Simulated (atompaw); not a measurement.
barium (Ba): PAW (atompaw) pseudisation with PBEsol, scalar-relativistic reference atom.

- Element: Ba
- Generator: atompaw 4.2.0.5
- Type: PAW
- Functional: PBEsol
- Relativity: scalar-relativistic
- Frozen core: [Xe]
- Valence charge: 2
- Reference configuration: 5d0 6s2 6p0
- Partial waves: 6s (bound): rc 3.00 bohr; 6s channel at 0.4 Ry: rc 3.00 bohr; 6p (bound, empty): rc 3.00 bohr; 6p channel at 0.6 Ry: rc 3.00 bohr; 5d (bound, empty): rc 3.00 bohr; 5d channel at 0.9 Ry: rc 3.00 bohr
- Local potential: vpsmatchnc scheme with l = 3 at 0 Ry, radius 3.00 bohr
- Core correction: smooth core density matched at 2.20 bohr
- Augmentation charge: gaussian compensation charge, radius 2.50 bohr; PAW radius 3.00 bohr; waves and projectors: custom rrkj vanderbiltortho

All-electron outer shells of the reference configuration (PBEsol, scalar-relativistic, ld1.x):

```tsv
shell	level (eV)	outermost node (bohr)	outermost maximum (bohr)
5s	-33.70	0.80	1.47
5p	-18.74	0.86	1.67
6s	-3.25	1.97	4.16
5d	-2.03	1.00	2.49
6p	-1.23	2.36	5.40
```

Problem. Is a potential produced?

Solution. No. atompaw 4.2.0.5 stopped with "atompaw: The overlap operator has at least one negative eigenvalue!": the overlap operator built from these waves and projectors is not positive definite.

Time and hardware: the atompaw run behind this lasted 8.5 s of wall time on one thread (processor not recorded).
